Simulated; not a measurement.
Intended: C$_{2}$H$_{6}$OZn, triplet, at the geometry of the source list (a higher spin typed on purpose: for a closed-shell molecule this is an excited state), CAM-B3LYP/def2-SV(P).

The input:
Input:
```yaml
crystal:
  periodic: [false, false, false]
  atoms:
    - {symbol: Zn, position_ang: [1.01820000, 0.69780000, 0.89030000]}
    - {symbol: C, position_ang: [0.34110000, -0.64110000, -0.45740000]}
    - {symbol: C, position_ang: [-1.00680000, -0.29150000, -1.07450000]}
    - {symbol: H, position_ang: [0.24890000, -1.57630000, 0.09250000]}
    - {symbol: H, position_ang: [1.06390000, -0.80590000, -1.25070000]}
    - {symbol: H, position_ang: [-0.95520000, 0.62120000, -1.66360000]}
    - {symbol: H, position_ang: [-1.77450000, -0.16580000, -0.31420000]}
    - {symbol: H, position_ang: [-1.32120000, -1.09920000, -1.73790000]}
    - {symbol: O, position_ang: [0.92110000, 1.32930000, 2.50770000]}
    - {symbol: H, position_ang: [1.46450000, 1.93140000, 3.00790000]}
basis:
  gaussian:
    orbitals: def2-SV_P_.json
hamiltonian:
  xc: cam_b3lyp
magnetization: {spin_polarized: true, initial_magnetization: 4}
```
The basis file holds def2-SV(P) in the JSON format of the Basis Set Exchange.

What the program printed (banner, timings and long lists left out):

```
Functional definition: CAM-B3LYP
869 factors; integrals over basis functions are off by at most 8.1e-4 eV
249 factors; integrals over basis functions are off by at most 1.7e-5 eV
mean field evaluation 1: about -52607.0280 eV, gradient 4.7e1 eV
mean field evaluation 2: about -52602.4174 eV, gradient 6.1e1 eV
mean field evaluation 4: about -52616.7692 eV, gradient 4.2e0 eV
mean field evaluation 8: about -52617.2339 eV, gradient 2.8e-1 eV
mean field evaluation 16: about -52617.2403 eV, gradient 2.4e-2 eV
mean field evaluation 32: about -52617.2405 eV, gradient 7.6e-4 eV
mean field evaluation 64: about -52617.1722 eV, gradient 8.4e-1 eV
mean field -52617.24054875 eV, -1933.6479249201 hartree, gradient 9.4e-6 eV, S^2 6.005252; 6 other end points of the search recorded, 0 dependent functions left out
reference -52617.24068686 eV, -1933.6479299955 hartree; 30, 26 occupied and 48, 52 virtual orbitals, 869 factors
Total energy: -52617.24068686 eV, -1933.6479299955 hartree
```

Problem. Diagnose this run.

Solution. 4 unpaired electrons were typed, another state of the same parity. The run ends without an error, but with the wrong result: -1933.64793 Eh against -1933.89653 Eh for the correct input (156.0 kcal/mol). Signs: <S^2> 6.01 in place of 2.01. Mend: 2.
```diff
   xc: cam_b3lyp
-magnetization: {spin_polarized: true, initial_magnetization: 4}
+magnetization: {spin_polarized: true, initial_magnetization: 2}
```
